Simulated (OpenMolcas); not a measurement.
An OpenMolcas run meant for Cm6+ (ANO-RCC-VQZP, X2C; inactive shells 1s 2s 2p 3s 3p 3d 4s 4p 4d 4f 5s 5p 5d 6s 6p; intended active space 4 electrons in 7 orbitals (5f)). One step of its input:

```
&CASPT2
Multistate=30 1 2 3 4 5 6 7 8 9 10 11 12 13 14 15 16 17 18 19 20 21 22
23 24 25 26 27 28 29 30
Frozen=20 19
IPEA=0.25
Imaginary=1.5
MaxIter=60
WThr=0.0 0.3 0.05
PrWF=0.5
NoMix
```

The run finished. Its levels beside those of a sound run (SS-CASPT2, IPEA 0.25 Eh, imaginary shift 0.1 Eh (closed shells correlated: 6s 6p)), in cm-1 above each run's lowest level:

| Level | This run | Usual run |
| --- | --- | --- |
| 5f4 5I4 | 0.0 | 0.0 |
| 5f4 5I5 | 6848 | 6866 |
| 5f4 5I6 | 13278 | 13310 |
| 5f4 5F1 | 15874 | 15502 |
| 5f4 5F2 [62 %] | 18078 | 17691 |
| 5f4 5I7 [69 %] | 17890 | 17912 |
| 5f4 5S2 [54 %] | 23004 | 22529 |

Task: Which setting is unsound, and how much does it matter here?

Result: The level shift is far above the usual 0.1 to 0.3 hartree and damps the second-order energy. Against the sound run the excited levels shown move by 220 cm-1 on average and by 480 cm-1 at most.

Term energies are means over components that CASPT2 splits; among the terms shown or strongly mixed into the levels shown the widest spread is 290 cm-1 (5f4 5I, the sound run). High states are left out of the spin-orbit mixing, so the order of close 5f levels may be wrong. The CASPT2 spread within a term exceeds the gap to the next term for 5f4 5S and 5f4 5F, so the order of their levels is uncertain, and so are names and mixing where such terms share a J (holds for the sound run). Only configurations of the active space appear.

A share in square brackets marks a mixed level and gives the weight of the term that names it, the lowest over the columns.

Two timed runs behind this took 4.5 min of wall time each, on one thread of Arm Neoverse V1. Launch command: `OMP_NUM_THREADS=1 MOLCAS_MEM=2252 MOLCAS_PROJECT=a pymolcas a.inp > a.log`. The hosts were shared with other jobs, which can slow a run.
